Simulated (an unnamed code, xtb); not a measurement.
BH5NSiZn+: which of two structures lies lower

Structure a: a singlet given by its coordinates. Structure b: a singlet given by its coordinates. Both are isolated ions in the gas phase, relaxed with B3LYP-D3(BJ)/def2-SVP.

a (Å):

```yaml
atoms:
  - { symbol: B, position_ang: [0.1567, 0.3865, 0.0810] }
  - { symbol: N, position_ang: [0.5079, -0.1327, 1.3075] }
  - { symbol: Si, position_ang: [-0.7185, -0.7683, -1.3319] }
  - { symbol: Zn, position_ang: [-2.9700, 0.3280, -1.4081] }
  - { symbol: H, position_ang: [0.3516, 1.5390, -0.1974] }
  - { symbol: H, position_ang: [0.9734, 0.4356, 2.0129] }
  - { symbol: H, position_ang: [0.3796, -1.0960, 1.6039] }
  - { symbol: H, position_ang: [-1.1493, -2.1701, -1.0736] }
  - { symbol: H, position_ang: [-0.3887, -0.5507, -2.7653] }
```

Close contacts (Å): B1–N2 1.38, B1–Si3 2.02, Si3–Zn4 2.51, B1–H5 1.20, N2–H6 1.02, N2–H7 1.02, Si3–H8 1.49, Si3–H9 1.49.

b (Å):

```
atom    x (Å)    y (Å)    z (Å)
   B  -1.7506  -0.2983   0.3257
   N  -0.7694  -0.5885  -0.6259
  Si   0.9869  -0.4202  -0.5213
  Zn   0.6700   0.4117   1.7311
   H  -2.9258  -0.4458   0.1630
   H  -1.3753   0.1481   1.4285
   H  -1.1313  -0.9526  -1.5136
   H   1.7221  -1.7052  -0.5304
   H   1.5523   0.6184  -1.4122
```

Close contacts (Å): B1–N2 1.40, N2–Si3 1.77, Si3–Zn4 2.42, B1–H5 1.20, B1–H6 1.25, N2–H7 1.03, Si3–H8 1.48, Si3–H9 1.48, Zn4–H6 2.08.

Energies in hartree; the thermal terms are from B3LYP-D3(BJ)/def2-SVP harmonic frequencies (ideal gas, rigid rotor, one conformer each, 298.15 K, 1 atm) and include the zero-point energy:

|  | a | b |
| --- | --- | --- |
| E, CCSD(T)/def2-SVP | −2148.922183 | −2148.923437 |
| E, MP2/def2-SVP | −2148.880137 | −2148.885002 |
| E, MP2/def2-TZVPP | −2149.857650 | −2149.864106 |
| zero-point energy | 0.057481 | 0.055229 |
| H(298 K) − E | 0.065139 | 0.062361 |
| G(298 K) − E | 0.025477 | 0.024656 |

Task: Correct the CCSD(T) difference for the basis set by the MP2 change, then work out ΔE, ΔE₀, ΔH and ΔG for a → b in kcal/mol (1 Eh = 627.51 kcal/mol) and the equilibrium ratio [b]/[a].

Result: 1. Differences b − a: CCSD(T) −0.001254, MP2 in the small set −0.004865, MP2 in the large set −0.006456 Eh.
2. ΔE = −0.001254 + (−0.006456 − (−0.004865)) = −0.002845 Eh = −1.79 kcal/mol.
3. ΔE₀ = ΔE + ΔZPE = −0.002845 + (−0.002252) Eh = −3.20 kcal/mol.
4. ΔH = ΔE + (−0.002778) Eh = −3.53 kcal/mol.
5. ΔG = ΔE + (−0.000821) Eh = −2.30 kcal/mol, so ΔS = (ΔH − ΔG)/T = −17.2 J/(mol K).
6. kT = 0.9442 mEh, so K = [b]/[a] = exp(−ΔG/kT) = exp(+3.88) ≈ 49.

The sums favour b, but ΔE leans on the basis-set step (CCSD(T) alone has the other sign or is under 1 kcal/mol), so the order isn't settled. An error of 1 kcal/mol in ΔG would change K by a factor of 5.4. r2SCAN-D4/def2-SVP gave ΔE the other sign. Mirror images and further conformers aren't counted.

Other levels gave ΔE = −15.4 (GFN2-xTB); −6.4 (HF/STO-3G, GFN2-xTB geometries); +0.8 (r2SCAN-D4/def2-SVP, GFN2-xTB geometries); +0.3 (B3LYP-D3(BJ)/def2-SVP); −2.8 (HF/def2-SVP); −3.1 (MP2/def2-SVP); −0.8 (CCSD(T)/def2-SVP) kcal/mol. The correlated steps freeze 12 core orbitals; the last core shell of Zn is correlated, in a basis made for valence electrons. Programs: unnamed code, xtb 6.7.1.

Wall times with 9 atoms in the input: unnamed code (12 runs), 0.7 s to 1.7 min each. They ran on 2 threads of Arm Neoverse V2. The hosts were shared, and the unnamed code was a development build.
